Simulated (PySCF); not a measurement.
Input of a run (PBE0-D3(BJ)/def2-SVP geometry optimisation, gas phase, def2 core potentials past Kr (PySCF 2.14.0)), started from a GFN2-xTB structure with every atom displaced at random (by about 0.03 Å):
```
{"job": {"xc": "PBE0", "basis": "def2-SVP", "d3": "d3bj", "grid": 1, "maxiter": 30, "shake": 0.03, "kind": "geom"}, "charge": 0, "multiplicity": 1}
Au     0.051970    -0.060210    -2.708940
N     -0.023880    -0.002790    -0.768710
C     -0.061320    -0.006030     0.359640
C      0.105360    -0.002550     1.799140
H      0.258710     0.961750     2.149750
H      0.726190    -0.719350     2.159650
H     -0.954500    -0.289730     2.177930
I      0.035700     0.033260    -5.252180
```

Output (energies in Eh, forces in Eh/bohr):
```
step   0  E = -566.00430252  max force = 0.109836
step   1  E = -566.02102421  max force = 0.013250
step   2  E = -566.02157500  max force = 0.002755
step   3  E = -566.02168998  max force = 0.001408
step   4  E = -566.02171646  max force = 0.000857
step   5  E = -566.02172404  max force = 0.000297
optimisation converged
```

Task: Summarise the run.

Result: The energy falls by 0.474 eV over 6 energy and gradient evaluations, the largest force component goes from 0.1098 to 3.0e-04 Eh/bohr, and the atoms move by 0.077 Å rms after alignment. The bond that changes most is C4–H6 (ends: carbon bonded to C and 3 H; hydrogen on carbon), which lengthens by 0.085 Å. Bonds longer at the end by more than 0.005 Å: 4 of 7; shorter: 1. Among the angles that change most is N2–C3–C4, from 171.5° to 179.9°. The energy never rose by more than 1e-6 Eh on the way. The first step brought 96 % of the lowering.

Task: What are the final bond lengths?

Result: Au1–N2 2.021 Å, Au1–I8 2.543 Å, N2–C3 1.153 Å, C3–C4 1.447 Å, C4–H5 1.100 Å, C4–H6 1.100 Å, C4–H7 1.099 Å. Numbering counts from 1 in the input's order; the species is Au(NCMe)I (`CC#[N]->[Au][I]`).

The run used 115 basis functions and 45 SCF cycles in all. The run took 39 s on one thread of an Arm Neoverse V2 (shared host), and the process peaked at 0.48 GiB of memory.

PBE0-D3(BJ)/def2-SVP frequencies: not computed here.
